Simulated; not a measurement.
Results of a calculation; reference values are marked as such.
Hs15+, 93 electrons, occupied as [Rn] 5f7. Code: a radial shooting solver on a logarithmic mesh with Libxc functionals. Model: scalar-relativistic Kohn-Sham, PBE, spin-unpolarised, spherical densities, point nucleus.

Normalised radial functions P(r) = r R(r), r in bohr:

r	6d	7s
0.001745	0.0002	0.1115
0.002731	0.0005	0.1236
0.00424	0.0015	0.1206
0.006584	0.0047	0.0890
0.01022	0.0138	0.0157
0.01587	0.0384	-0.0928
0.02465	0.0969	-0.1751
0.03827	0.2055	-0.1094
0.0599	0.3223	0.1396
0.093	0.2484	0.2224
0.1444	-0.1754	-0.1723
0.2242	-0.4359	-0.2402
0.3482	0.2036	0.4100
0.5406	0.6056	-0.0464
0.8394	-0.4744	-0.5841
1.314	-1.0742	0.7082
2.04	-0.3670	0.7710
3.167	-0.0198	0.0887
4.918	-0.0001	0.0008

6d (empty): eigenvalue -231.49 eV, 3 radial nodes at r = 0.124, 0.315, 0.719 bohr, <r> = 1.26 bohr, 90 % of the charge inside 1.76 bohr. 7s (empty): eigenvalue -199.10 eV, 6 radial nodes at r = 0.0110, 0.0476, 0.123, 0.265, 0.531, 1.06 bohr, <r> = 1.62 bohr, 90 % of the charge inside 2.22 bohr.

Run time: the run behind this took 0.22 s of wall time on one thread (processor not recorded).
